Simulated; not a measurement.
Ti(OEt)2(NMe2)2 (C8H22N2O2Ti). Total charge 0; singlet. Geometry r2SCAN-D4/def2-SVP; atoms count from 1.

Cartesian coordinates in Å:
```
Ti 0.067 -0.279 -0.004
O 0.439 1.023 1.185
C -0.018 2.120 1.923
C -1.172 2.837 1.239
H -0.327 1.781 2.933
H 0.828 2.821 2.075
H -1.507 3.700 1.836
H -0.865 3.201 0.244
H -2.023 2.151 1.097
O 0.278 -1.948 0.665
C 0.898 -2.741 1.636
C 2.246 -2.173 2.052
H 0.237 -2.831 2.522
H 1.025 -3.766 1.234
H 2.722 -2.800 2.823
H 2.922 -2.116 1.184
H 2.122 -1.155 2.455
N 1.173 0.012 -1.515
C 1.898 1.216 -1.834
C 1.384 -1.069 -2.449
H 2.992 1.032 -1.900
H 1.732 1.980 -1.059
H 1.585 1.641 -2.811
H 0.835 -1.970 -2.129
H 1.034 -0.806 -3.469
H 2.457 -1.342 -2.531
N -1.727 -0.111 -0.618
C -2.783 -0.697 0.174
C -2.202 0.578 -1.790
H -3.494 0.067 0.557
H -2.367 -1.236 1.042
H -3.379 -1.429 -0.411
H -1.356 0.974 -2.372
H -2.788 -0.094 -2.453
H -2.867 1.430 -1.530
```

Question: Estimate the Mulliken populations of the heavy atoms from the PBE0/def2-TZVP orbitals of the program.

Answer: 
| atom | charge (e) | d electrons |
| --- | --- | --- |
| Ti1 | 1.21 | 2.19 |
| O2 | -0.56 | – |
| C3 | -0.02 | – |
| C4 | -0.35 | – |
| O10 | -0.57 | – |
| C11 | -0.03 | – |
| C12 | -0.36 | – |
| N18 | -0.38 | – |
| C19 | -0.29 | – |
| C20 | -0.28 | – |
| N27 | -0.39 | – |
| C28 | -0.27 | – |
| C29 | -0.29 | – |
Mulliken values depend strongly on the basis.

Question: And the Mayer bond orders between heavy atoms (over 0.3)?

Answer: Ti1–O2 0.95 (1.80 Å); Ti1–O10 0.95 (1.81 Å); Ti1–N18 1.09 (1.89 Å); Ti1–N27 1.04 (1.90 Å); O2–C3 0.99 (1.40 Å); C3–C4 1.02 (1.52 Å); O10–C11 1.00 (1.40 Å); C11–C12 1.00 (1.52 Å); N18–C19 0.97 (1.44 Å); N18–C20 0.95 (1.44 Å); N27–C28 0.96 (1.44 Å); N27–C29 0.98 (1.44 Å).
